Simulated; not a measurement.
The same ligand exchange along the group F, Cl, Br.

Gas-phase electronic energies from the program, PBE0-D4/def2-TZVP geometries. CCSD(T)/CBS is the MP2 limit (def2-TZVPP, def2-QZVPP) plus CCSD(T) − MP2 in def2-TZVPP, frozen cores. This one scheme is used for every species. DFT in def2-TZVPP. For Br outer-core shells are correlated without core-valence functions, which leaves a few kJ/mol of doubt a bond. Scalar relativity is left out up to krypton. Each species was taken in one conformer, which may not be the lowest.

```json
{"reaction": "`OBCF` + `CC(=N)S` → `CC(=N)SBO` + `CF`", "HF/CBS(def2) (kJ/mol)": "-58", "B2PLYP (kJ/mol)": "-67", "ωB97X-V (kJ/mol)": "-65"}
{"reaction": "`OBCCl` + `CC(=N)S` → `CC(=N)SBO` + `CCl`", "HF/CBS(def2) (kJ/mol)": "-48", "B2PLYP (kJ/mol)": "-50", "ωB97X-V (kJ/mol)": "-48"}
{"reaction": "`OBCBr` + `CC(=N)S` → `CC(=N)SBO` + `CBr`", "HF/CBS(def2) (kJ/mol)": "-52", "B2PLYP (kJ/mol)": "-57", "ωB97X-V (kJ/mol)": "-57"}
```

Task: Give the CCSD(T)/CBS values in the same order. (Best estimate.)

Result: the program gave: -70, -49, -56 kJ/mol.

Largest T1 diagnostic: 0.014, for `CC(=N)SBO`.

Wall-clock times of runs on species here (5 to 12 atoms): PBE0-D4/def2-TZVPP single point (8 runs), 0.55 to 3.8 s each on 2 to 4 threads; PBE0-D4/def2-TZVP vibrational analysis (7 runs), 7.5 s to 1.7 min each on 2 threads. They ran on various AMD EPYC and Arm Neoverse processors (where recorded). Some hosts were shared with other jobs. The program was a development build.
